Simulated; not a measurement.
The numbers below are computed, except where a source is named.
Pu XXXVI, 59 electrons, occupied as [Kr] 4d10 4f13. Code: a radial shooting solver on a logarithmic mesh with Libxc functionals. Model: scalar-relativistic Kohn-Sham, SCAN, spin-polarised, spherical densities, finite nucleus; open shells are filled with parallel spins first (spin-orbit coupling, left out, can overturn this in heavy ions); meta-GGA in the generalised Kohn-Sham scheme; Fermi nuclear charge, rms radius 5.8948 fm.

Radial electron density D(r) = 4 pi r^2 rho(r):

```
   r/bohr * D(r) (the largest magnitude, 185, reaches the edge; | marks zero)
0.0006788 |   *
 0.000863 |     *
 0.001106 |       *
 0.001406 |          *
 0.001787 |              *
 0.002272 |                  *
 0.002911 |                       *
 0.003701 |                            *
 0.004705 |                                  *
 0.005981 |                                     *
 0.007604 |                                       *
 0.009744 |                                       *
  0.01239 |                                     *
  0.01575 |                                   *
  0.02002 |                                    *
  0.02565 |                                          *
  0.03261 |                                                  *
  0.04146 |                                                      *
   0.0527 |                                                  *
    0.067 |                                           *
  0.08585 |                                             *
   0.1091 |                                                   *
   0.1387 |                                               *
   0.1764 |                                   *
    0.226 |                               *
   0.2873 |                                   *
   0.3653 |                            *
   0.4643 |            *
   0.5903 |  *
   0.7564 *
   0.9616 *
```

D(r) has 4 maxima, at r = 0.00824, 0.0411, 0.116, 0.287 bohr, and minima at 0.0168, 0.0732, 0.209 bohr, inside which lie 1.84, 10.85, 30.55 electrons.

The run behind this took 0.2 s on one thread (processor not recorded).
